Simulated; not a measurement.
Steps of a relaxation of CH8FNSi2, SMILES `C[SiH2]N[SiH2]F` with RKS PBE-D4/def2-SVP.

```sh
$ dft run in.yaml --threads 4 --pin off --events-out ev --progress --plain --max-ram 10444MiB
```

```yaml
crystal:
  periodic: [false, false, false]
  atoms:
    - {symbol: C, position_ang: [-0.433900, 0.207600, 2.196200]}
    - {symbol: Si, position_ang: [0.186400, 0.507400, 0.483700]}
    - {symbol: N, position_ang: [-0.296900, -0.756600, -0.550500]}
    - {symbol: Si, position_ang: [0.534200, -0.556700, -2.055700]}
    - {symbol: F, position_ang: [-0.193700, -1.693700, -3.007900]}
    - {symbol: H, position_ang: [-0.205600, 1.095100, 2.844400]}
    - {symbol: H, position_ang: [-0.070600, -0.668300, 2.632900]}
    - {symbol: H, position_ang: [-1.536300, 0.204700, 2.168200]}
    - {symbol: H, position_ang: [-0.363500, 1.777600, -0.035100]}
    - {symbol: H, position_ang: [1.669200, 0.602600, 0.560700]}
    - {symbol: H, position_ang: [-1.278600, -0.765400, -0.651800]}
    - {symbol: H, position_ang: [0.137200, 0.768500, -2.594900]}
    - {symbol: H, position_ang: [1.872600, -0.757400, -1.975400]}
basis:
  gaussian: {orbitals: def2-SVP}
hamiltonian: {xc: pbe, dispersion: d4}
relax: {f_tol: 0.03, max_steps: 200}
```

Positions (Å) and forces (eV/Å) along the path, 10 of 17 steps:

```xyz
13
step=1 energy=-21108.4396 eV
C    -0.434    0.208    2.196   -1.081    2.748   -0.184
Si    0.186    0.507    0.484    0.167    0.805    1.580
N    -0.297   -0.757   -0.550    2.081   -0.807   -0.196
Si    0.534   -0.557   -2.056   -4.095   -0.453   -1.047
F    -0.194   -1.694   -3.008    0.419    0.183   -0.212
H    -0.206    1.095    2.844    0.161   -0.382   -0.133
H    -0.071   -0.668    2.633    0.813   -2.024    1.017
H    -1.536    0.205    2.168   -0.285   -0.293    0.019
H    -0.363    1.778   -0.035   -0.091    0.700   -0.041
H     1.669    0.603    0.561    0.378   -0.035   -0.330
H    -1.279   -0.765   -0.652   -1.949   -0.261   -0.320
H     0.137    0.768   -2.595    0.215    0.343   -0.429
H     1.873   -0.757   -1.975    3.268   -0.524    0.276
13
step=2 energy=-21109.0466 eV
C    -0.473    0.235    2.265   -0.352    0.734    0.070
Si    0.165    0.538    0.539    0.371    0.609    0.566
N    -0.265   -0.732   -0.568    0.237   -0.121   -0.372
Si    0.497   -0.578   -2.134   -1.509   -0.244   -0.487
F    -0.178   -1.743   -3.088    0.198    0.226    0.085
H    -0.199    1.089    2.928    0.049   -0.178   -0.108
H    -0.094   -0.691    2.695    0.185   -0.534    0.256
H    -1.582    0.210    2.251   -0.037   -0.124    0.031
H    -0.343    1.874    0.067   -0.070    0.148    0.024
H     1.668    0.628    0.515    0.026   -0.042   -0.028
H    -1.280   -0.828   -0.643   -0.308   -0.208   -0.082
H     0.190    0.748   -2.781    0.041   -0.058   -0.099
H     1.915   -0.785   -2.032    1.167   -0.207    0.144
13
step=4 energy=-21109.2156 eV
C    -0.470    0.198    2.306    0.012   -0.030   -0.162
Si    0.128    0.686    0.580    0.050   -0.104    0.099
N    -0.333   -0.500   -0.656   -0.141    0.099   -0.164
Si    0.473   -0.621   -2.205    0.126    0.055   -0.039
F    -0.140   -1.907   -3.021   -0.036    0.042    0.132
H    -0.178    0.983    3.036   -0.014   -0.041   -0.035
H    -0.035   -0.770    2.632   -0.034    0.067   -0.045
H    -1.575    0.112    2.325   -0.010   -0.007    0.048
H    -0.358    2.090    0.275   -0.030   -0.111    0.010
H     1.633    0.720    0.535    0.005    0.022   -0.034
H    -1.334   -0.748   -0.710    0.156    0.113    0.090
H     0.270    0.569   -3.122   -0.014   -0.153    0.100
H     1.940   -0.846   -1.962   -0.068    0.048    0.000
13
step=6 energy=-21109.2614 eV
C    -0.459    0.133    2.272    0.152   -0.099    0.093
Si    0.143    0.768    0.600   -0.093   -0.158   -0.074
N    -0.378   -0.314   -0.704    0.151    0.053   -0.330
Si    0.480   -0.645   -2.202   -0.225   -0.152    0.086
F    -0.087   -2.083   -2.794    0.180    0.384    0.178
H    -0.140    0.827    3.084   -0.050   -0.090   -0.093
H    -0.051   -0.881    2.497   -0.080    0.228   -0.080
H    -1.567    0.071    2.299    0.019    0.013   -0.001
H    -0.365    2.184    0.406    0.019   -0.080    0.026
H     1.646    0.800    0.514   -0.021    0.003    0.017
H    -1.391   -0.502   -0.754    0.156    0.078    0.010
H     0.235    0.363   -3.316    0.030   -0.223    0.205
H     1.956   -0.755   -1.889   -0.237    0.044   -0.038
13
step=7 energy=-21109.2843 eV
C    -0.453    0.107    2.260    0.129   -0.091    0.080
Si    0.151    0.783    0.604   -0.134   -0.081   -0.019
N    -0.405   -0.234   -0.736    0.191    0.035   -0.379
Si    0.474   -0.651   -2.199   -0.335   -0.292    0.115
F    -0.014   -2.164   -2.678    0.203    0.527    0.171
H    -0.115    0.760    3.097   -0.038   -0.090   -0.123
H    -0.066   -0.923    2.436   -0.068    0.166   -0.023
H    -1.563    0.069    2.294    0.032    0.002   -0.010
H    -0.348    2.208    0.476    0.039   -0.059   -0.020
H     1.654    0.798    0.516   -0.033   -0.011    0.003
H    -1.425   -0.368   -0.800    0.144    0.062    0.012
H     0.190    0.241   -3.399    0.021   -0.191    0.240
H     1.941   -0.662   -1.856   -0.151    0.024   -0.046
13
step=11 energy=-21109.3735 eV
C    -0.443   -0.018    2.176   -0.020    0.040    0.035
Si    0.158    0.856    0.619    0.003   -0.087   -0.091
N    -0.441    0.105   -0.864   -0.027   -0.033   -0.076
Si    0.448   -0.685   -2.126   -0.093   -0.122    0.010
F     0.236   -2.323   -2.117    0.039    0.233    0.027
H    -0.066    0.514    3.074   -0.004   -0.013    0.025
H    -0.089   -1.068    2.219    0.013    0.018   -0.037
H    -1.550   -0.026    2.231   -0.009    0.004    0.002
H    -0.288    2.297    0.645    0.017   -0.013    0.064
H     1.656    0.788    0.523    0.010    0.038    0.017
H    -1.457    0.165   -1.005    0.058   -0.001   -0.018
H    -0.042   -0.236   -3.477    0.034   -0.048    0.081
H     1.900   -0.404   -1.884   -0.021   -0.016   -0.039
13
step=12 energy=-21109.3819 eV
C    -0.448   -0.052    2.145    0.033   -0.022    0.007
Si    0.163    0.875    0.620   -0.033    0.005   -0.031
N    -0.434    0.201   -0.906    0.068   -0.005    0.058
Si    0.442   -0.694   -2.107   -0.085   -0.284   -0.036
F     0.289   -2.337   -1.928    0.045    0.441   -0.020
H    -0.060    0.436    3.066   -0.014   -0.025   -0.037
H    -0.107   -1.108    2.141   -0.013    0.041   -0.012
H    -1.556   -0.048    2.204    0.004    0.002   -0.007
H    -0.272    2.316    0.730   -0.013   -0.025   -0.017
H     1.664    0.826    0.539   -0.012   -0.028   -0.019
H    -1.444    0.295   -1.063    0.028   -0.014   -0.018
H    -0.112   -0.387   -3.477    0.057   -0.044    0.157
H     1.895   -0.358   -1.948   -0.063   -0.043   -0.024
13
step=15 energy=-21109.3923 eV
C    -0.448   -0.085    2.099    0.022   -0.008    0.007
Si    0.169    0.911    0.622   -0.036   -0.021   -0.007
N    -0.418    0.286   -0.925    0.041   -0.012   -0.006
Si    0.438   -0.698   -2.067   -0.045    0.019    0.034
F     0.324   -2.304   -1.728    0.011    0.031   -0.005
H    -0.050    0.332    3.048   -0.006   -0.009   -0.020
H    -0.126   -1.143    2.018   -0.006    0.015    0.004
H    -1.556   -0.066    2.160   -0.001   -0.001   -0.002
H    -0.277    2.344    0.774    0.007    0.001   -0.007
H     1.669    0.853    0.538    0.001    0.005   -0.002
H    -1.424    0.391   -1.097    0.012   -0.002   -0.005
H    -0.171   -0.516   -3.426    0.004   -0.006    0.011
H     1.890   -0.340   -2.001   -0.003   -0.014   -0.004
13
step=16 energy=-21109.3928 eV
C    -0.447   -0.100    2.083    0.006   -0.004   -0.001
Si    0.167    0.923    0.623    0.013    0.011    0.004
N    -0.410    0.320   -0.934    0.014   -0.024   -0.022
Si    0.435   -0.700   -2.052   -0.024   -0.016    0.015
F     0.334   -2.295   -1.652    0.006    0.058   -0.014
H    -0.048    0.293    3.041   -0.002   -0.002   -0.017
H    -0.127   -1.157    1.977   -0.004    0.016    0.001
H    -1.555   -0.082    2.144   -0.002   -0.003    0.002
H    -0.277    2.355    0.789   -0.014   -0.007    0.004
H     1.668    0.876    0.542    0.002   -0.011    0.002
H    -1.413    0.437   -1.118    0.007   -0.001    0.003
H    -0.196   -0.564   -3.407    0.010   -0.005    0.024
H     1.888   -0.341   -2.020   -0.013   -0.012   -0.001
13
step=17 energy=-21109.3930 eV
C    -0.447   -0.102    2.078    0.008   -0.011   -0.003
Si    0.169    0.927    0.623   -0.013    0.004    0.013
N    -0.407    0.327   -0.936    0.018   -0.012   -0.015
Si    0.434   -0.700   -2.049   -0.012   -0.002    0.005
F     0.332   -2.291   -1.639    0.001    0.013   -0.003
H    -0.047    0.289    3.037   -0.001   -0.001   -0.008
H    -0.124   -1.158    1.968   -0.003    0.007    0.004
H    -1.554   -0.086    2.139    0.001    0.000   -0.001
H    -0.284    2.354    0.796    0.001    0.000   -0.006
H     1.670    0.880    0.545   -0.003   -0.002   -0.002
H    -1.409    0.446   -1.121    0.003    0.002    0.005
H    -0.199   -0.572   -3.403    0.004    0.001    0.010
H     1.888   -0.347   -2.024   -0.005   -0.002    0.001
```

It took 13 s on 4 threads of an INTEL XEON PLATINUM 8581C on a shared host, with 0.18 GiB of host memory at the peak.

Hardware for the timed runs behind this: 4 threads of Intel Xeon Platinum 8581C. The machines were shared, and the program was a development build.
